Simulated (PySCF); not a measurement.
C6H19BN2Si.
Structure used (PBE0-D3(BJ)/def2-SVP), in Å, numbered top down from 1:
```xyz
29
C6H19BN2Si angstrom
C     -2.743    1.154   -0.526
B     -2.593    0.204    0.715
C     -3.828   -0.076    1.650
C     -1.203   -0.455    1.085
N     -0.086   -0.340    0.168
C     -0.184   -1.164   -1.009
Si     1.156    0.854    0.308
N      2.686    0.124   -0.056
C      3.737    0.790   -0.778
C      3.083   -1.100    0.591
H     -3.147    0.536   -1.352
H     -3.471    1.966   -0.375
H     -1.788    1.566   -0.884
H     -4.112    0.866    2.153
H     -4.713   -0.361    1.056
H     -3.664   -0.840    2.425
H     -1.356   -1.519    1.369
H     -0.937    0.027    2.049
H     -0.284   -2.234   -0.742
H      0.727   -1.063   -1.619
H     -1.051   -0.905   -1.649
H      0.983    1.381    1.703
H      1.086    2.011   -0.646
H      4.576    1.100   -0.123
H      4.163    0.133   -1.561
H      3.351    1.693   -1.273
H      3.857   -0.941    1.369
H      2.212   -1.573    1.069
H      3.495   -1.824   -0.138
```

Computed, not measured: PBE0-D3(BJ)/def2-SVP geometry optimisation, gas phase (PySCF 2.14.0).

Masses are those of the commonest isotopes; rigid-rotor values at the optimised geometry. The values belong to one conformer with, in the numbering `[CH3:1][B:2]([CH3:3])[CH2:4][N:5]([CH3:6])[SiH2:7][N:8]([CH3:9])[CH3:10]`, C1–B2–C4–N5 -9°, B2–C4–N5–C6 -74°, C4–N5–Si7–N8 140°, N5–Si7–N8–C9 142°.

Question: Give the principal moments of inertia and the rotational constants in cm⁻¹.

Answer: Ia = 206.91, Ib = 1043.56, Ic = 1081.89 u·Å²; 505379 MHz·u·Å²/I gives 2443, 484.3 and 467.1 MHz, that is A = 0.08147, B = 0.01615, C = 0.01558 cm⁻¹.

Question: Classify the top.

Answer: A near-prolate asymmetric top; Ray's κ = -0.983.

Question: Is it planar, by Δ = Ic − Ia − Ib?

Answer: Not planar: Δ = Ic − Ia − Ib = -168.57 u·Å². For a rigid frame Δ = −2 Σ m c², so Σ m c² = 84.28 u·Å² lies off the ab plane: 28.75 from hydrogen and 55.53 from heavier atoms. The atom farthest from that plane is 2.24 Å away.

Question: Where do the levels up to J = 5 lie, in MHz?

Answer: Above 0(0,0):
J = 1: 1(0,1) 951, 1(1,1) 2910, 1(1,0) 2927
J = 2: 2(0,2) 2854, 2(1,2) 4795, 2(1,1) 4847, 2(2,1) 10722, 2(2,0) 10722
J = 3: 3(0,3) 5708, 3(1,3) 7624, 3(1,2) 7727, 3(2,2) 13576, 3(2,1) 13576, 3(3,1) 23410, 3(3,0) 23410
J = 4: 4(0,4) 9512, 4(1,4) 11395, 4(1,3) 11566, 4(2,3) 17381, 4(2,2) 17383, 4(3,2) 27216, 4(3,1) 27216, 4(4,1) 40984, 4(4,0) 40984
J = 5: 5(0,5) 14267, 5(1,5) 16109, 5(1,4) 16366, 5(2,4) 22138, 5(2,3) 22142, 5(3,3) 31973, 5(3,2) 31973, 5(4,2) 45741, 5(4,1) 45741, 5(5,1) 63442, 5(5,0) 63442
Those of J = 1 are B + C, A + C and A + B.

Question: Which types of transition are allowed, and where do some lines up to J = 2 fall?

Answer: The dipole components are |μa| = 0.14 D, |μb| = 0.55 D, |μc| = 0.57 D. The squared components, which scale the intensities, stand as 0.06 : 0.92 : 1.00 (a : b : c). Some lines, for components of 0.1 D or more:

```json
{"type": "a", "branch": "R", "J(Ka,Kc)": "1(0,1) ← 0(0,0)", "MHz": "951", "lower level (cm⁻¹)": "0.000"}
{"type": "a", "branch": "R", "J(Ka,Kc)": "2(1,2) ← 1(1,1)", "MHz": "1886", "lower level (cm⁻¹)": "0.097"}
{"type": "a", "branch": "R", "J(Ka,Kc)": "2(0,2) ← 1(0,1)", "MHz": "1903", "lower level (cm⁻¹)": "0.032"}
{"type": "a", "branch": "R", "J(Ka,Kc)": "2(1,1) ← 1(1,0)", "MHz": "1920", "lower level (cm⁻¹)": "0.098"}
{"type": "c", "branch": "Q", "J(Ka,Kc)": "2(1,2) ← 2(0,2)", "MHz": "1941", "lower level (cm⁻¹)": "0.095"}
{"type": "c", "branch": "Q", "J(Ka,Kc)": "1(1,1) ← 1(0,1)", "MHz": "1958", "lower level (cm⁻¹)": "0.032"}
{"type": "b", "branch": "Q", "J(Ka,Kc)": "1(1,0) ← 1(0,1)", "MHz": "1975", "lower level (cm⁻¹)": "0.032"}
{"type": "b", "branch": "Q", "J(Ka,Kc)": "2(1,1) ← 2(0,2)", "MHz": "1993", "lower level (cm⁻¹)": "0.095"}
{"type": "b", "branch": "R", "J(Ka,Kc)": "1(1,1) ← 0(0,0)", "MHz": "2910", "lower level (cm⁻¹)": "0.000"}
{"type": "c", "branch": "R", "J(Ka,Kc)": "1(1,0) ← 0(0,0)", "MHz": "2927", "lower level (cm⁻¹)": "0.000"}
{"type": "b", "branch": "R", "J(Ka,Kc)": "2(1,2) ← 1(0,1)", "MHz": "3844", "lower level (cm⁻¹)": "0.032"}
{"type": "c", "branch": "R", "J(Ka,Kc)": "2(1,1) ← 1(0,1)", "MHz": "3895", "lower level (cm⁻¹)": "0.032"}
{"type": "c", "branch": "Q", "J(Ka,Kc)": "2(2,1) ← 2(1,1)", "MHz": "5875", "lower level (cm⁻¹)": "0.162"}
{"type": "b", "branch": "Q", "J(Ka,Kc)": "2(2,0) ← 2(1,1)", "MHz": "5875", "lower level (cm⁻¹)": "0.162"}
{"type": "b", "branch": "Q", "J(Ka,Kc)": "2(2,1) ← 2(1,2)", "MHz": "5926", "lower level (cm⁻¹)": "0.160"}
{"type": "b", "branch": "R", "J(Ka,Kc)": "2(2,1) ← 1(1,0)", "MHz": "7795", "lower level (cm⁻¹)": "0.098"}
{"type": "c", "branch": "R", "J(Ka,Kc)": "2(2,0) ← 1(1,0)", "MHz": "7795", "lower level (cm⁻¹)": "0.098"}
{"type": "c", "branch": "R", "J(Ka,Kc)": "2(2,1) ← 1(1,1)", "MHz": "7812", "lower level (cm⁻¹)": "0.097"}
{"type": "b", "branch": "R", "J(Ka,Kc)": "2(2,0) ← 1(1,1)", "MHz": "7812", "lower level (cm⁻¹)": "0.097"}
```

Not checked by PBE0-D3(BJ)/def2-SVP frequencies. These are rigid-rotor constants of the computed structure; measured ground-state constants (B0) also hold zero-point vibration. A rigid rotor knows nothing of internal rotation, which can split or shift real lines. Quadrupole hyperfine structure (11B, 14N) is left out.

The PBE0-D3(BJ)/def2-SVP geometry optimisation behind this (29 atoms in its input) needed 7 min of wall time on one thread of Arm Neoverse V1, with a peak memory of 1.1 GiB. The host was shared with other jobs.
